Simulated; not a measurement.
Results of a calculation; reference values are marked as such.
Species: the polonium ion Po22+. Configuration: [Kr] 4d10 4f14 5s2. Code: a radial shooting solver on a logarithmic mesh with Libxc functionals. Model: scalar-relativistic Kohn-Sham, PBE, spin-unpolarised, spherical densities, point nucleus.

Normalised radial functions P(r) = r R(r), r in bohr:

| r | 3d |
|---|---|
| 0.0009054 | 0.0001 |
| 0.001198 | 0.0001 |
| 0.001585 | 0.0002 |
| 0.002081 | 0.0005 |
| 0.002753 | 0.0010 |
| 0.003642 | 0.0021 |
| 0.004781 | 0.0044 |
| 0.006326 | 0.0091 |
| 0.00837 | 0.0190 |
| 0.01107 | 0.0391 |
| 0.01454 | 0.0775 |
| 0.01923 | 0.1527 |
| 0.02545 | 0.2906 |
| 0.03367 | 0.5274 |
| 0.0442 | 0.8867 |
| 0.05848 | 1.3982 |
| 0.07737 | 1.9881 |
| 0.1024 | 2.4775 |
| 0.1344 | 2.6144 |
| 0.1778 | 2.2441 |
| 0.2352 | 1.4775 |
| 0.3088 | 0.7171 |
| 0.4086 | 0.2264 |
| 0.5406 | 0.0425 |
| 0.7153 | 0.0041 |
| 0.9388 | 0.0002 |
| 1.242 | 0.0000 |
| 1.644 | 0.0000 |
| 2.175 | 0.0000 |
| 2.854 | 0.0000 |
| 3.777 | 0.0000 |

3d: eigenvalue -3218.6 eV, 0 radial nodes, <r> = 0.155 bohr, 90 % of the charge inside 0.240 bohr.

Time and hardware: the run behind this took 0.14 s of wall time on one thread (processor not recorded).
